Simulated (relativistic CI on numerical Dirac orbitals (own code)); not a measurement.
Sg LXV: q coefficients and field-shift factors

These numbers are calculated, not measured: Dirac-Coulomb-Breit CI, KLI orbitals optimised for each configuration, derivatives by finite differences, unscaled Slater integrals, QED left out (own radial code, finite nucleus).

Configurations in the expansion (outside the closed core [Ar] 3d10): 4s2 4p6 4d6, 4s2 4p6 4d5 4f, 4s2 4p4 4d8, 4s 4p6 4d7, 4p6 4d8, 4s2 4p6 4d5 5s, 4s2 4p6 4d4 5s2, 4s 4p6 4d6 5s. Levels of other configurations are missing.

With x = (α/α₀)² − 1 an excitation energy changes as ω = ω₀ + qx; K = 2q/ω₀ is the relative enhancement. Terms are leading LS components, so labels can repeat. The field-shift factor is F = δν/δ⟨r²⟩ for the transition from the lowest level.

Lowest level 4s2 4p6 4d6 3F_4.

```csv
Level,ω₀ (cm⁻¹),q (cm⁻¹),K,F (GHz/fm²)
4s2 4p6 4d6 3P_2,40736,5546,0.272,-4.9
4s2 4p6 4d6 3P_0,146277,17180,0.235,5.62
4s2 4p6 4d6 5D_3,906276,994700,2.2,183
4s2 4p6 4d6 5D_4,909882,987900,2.17,184
4s2 4p6 4d6 5D_1,930826,996700,2.14,183
4s2 4p6 4d6 3G_5,957155,984500,2.06,186
4s2 4p6 4d6 3H_6,960954,981100,2.04,188
4s2 4p6 4d6 3F_2,990082,992200,2,178
4s2 4p6 4d6 3D_3,1001333,991200,1.98,185
4s2 4p6 4d6 3P_0,1041850,990400,1.9,184
4s2 4p6 4d6 3P_1,1075954,999400,1.86,185
4s2 4p6 4d6 1G_4,1079358,993500,1.84,190
4s2 4p6 4d6 3F_3,1084354,992500,1.83,187
4s2 4p6 4d6 1D_2,1085354,1.002e+06,1.85,187
4s2 4p6 4d6 5D_2,1839301,1.987e+06,2.16,363
4s2 4p6 4d6 5D_0,1850610,1.984e+06,2.14,369
4s2 4p6 4d6 3H_4,1873379,1.979e+06,2.11,367
4s2 4p6 4d6 5D_3,1885274,1.98e+06,2.1,366
4s2 4p6 4d6 3H_5,1901013,1.977e+06,2.08,371
4s2 4p6 4d6 1I_6,1922176,1.972e+06,2.05,374
4s2 4p6 4d6 3F_3,1935390,1.984e+06,2.05,369
4s2 4p6 4d6 3D_1,1935861,1.981e+06,2.05,364
4s2 4p6 4d6 1G_4,1955299,1.976e+06,2.02,370
```

At this charge energies of transitions that change n are usually good to better than 1 %, and those within a shell (Δn = 0) to a few per cent.
